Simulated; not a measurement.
Reaction (formal exchange of groups at the Sb–C bond): `[CH3][SbH][CH2]S` + `CC(=O)F` → `[CH3][SbH][C](C)=O` + `FCS`

Program: an electronic-structure code. Geometries: PBE0-D4/def2-TZVP. ΔE: electronic, gas phase. CCSD(T)/CBS is the MP2 limit (def2-TZVPP, def2-QZVPP) plus CCSD(T) − MP2 in def2-TZVPP, frozen cores. Functionals use def2-TZVPP. B3LYP here is the variant with VWN-RPA as its local correlation; programs differ in this. def2 core potentials past Kr. For Sb outer-core shells are correlated without core-valence functions, which leaves a few kJ/mol of doubt a bond. Each species was taken in one conformer, which may not be the lowest.

| level | ΔE (kJ/mol) | difference from CCSD(T)/CBS |
| --- | --- | --- |
| PBE-D4 | 75.7 | -8.0 |
| r2SCAN-D4 | 81.0 | -2.7 |
| PBE0-D4 | 84.0 | 0.3 |
| B3LYP-D4 | 76.2 | -7.5 |
| ωB97X-V | 86.1 | 2.4 |
| ωB97M-V | 86.1 | 2.4 |
| B2PLYP | 80.1 | -3.6 |
| PBE | 74.0 | -9.7 |
| r2SCAN | 80.7 | -3.0 |
| PBE0 | 82.5 | -1.2 |
| B3LYP | 73.4 | -10.3 |
| HF/def2-TZVPP | 88.4 | 4.7 |
| MP2/def2-TZVPP | 92.7 | 9.0 |
| SCS-MP2/def2-TZVPP | 88.0 | 4.3 |
| CCSD/def2-TZVPP | 85.8 | 2.1 |
| CCSD(T)/def2-TZVPP | 84.3 | 0.6 |
| HF/def2-QZVPP | 88.0 | 4.3 |
| MP2/def2-QZVPP | 92.2 | 8.5 |
| SCS-MP2/def2-QZVPP | 87.5 | 3.8 |
| HF/CBS(def2) | 88.0 | 4.3 |
| MP2/CBS(def2) | 92.1 | 8.4 |
| CCSD/CBS(def2) | 85.3 | 1.6 |
| CCSD(T)/CBS | 83.7 | 0 |

Largest T1 diagnostic among the species: 0.015.

From PBE to PBE0 (25 % exact exchange), in def2-TZVPP and without D4, ΔE moves by +8.5 kJ/mol.

CCSD(T)/CBS has its own doubt, a few kJ/mol and more with outer-core shells, so smaller differences from it don't rank the levels.

Wall times of runs on species here (6 to 12 atoms): PBE-D4/def2-TZVPP single point (4 runs), 1.1 to 3.9 s each; r2SCAN-D4/def2-TZVPP single point (4 runs), 1.8 to 7.5 s each; MP2/def2-QZVPP single point (4 runs), 7 to 56 s each; CCSD(T)/def2-TZVPP single point (4 runs), 14 s to 7.9 min each. They ran on 2 to 4 threads of various Arm Neoverse and Intel Xeon processors. The hosts were shared with other jobs. The program was a development build.
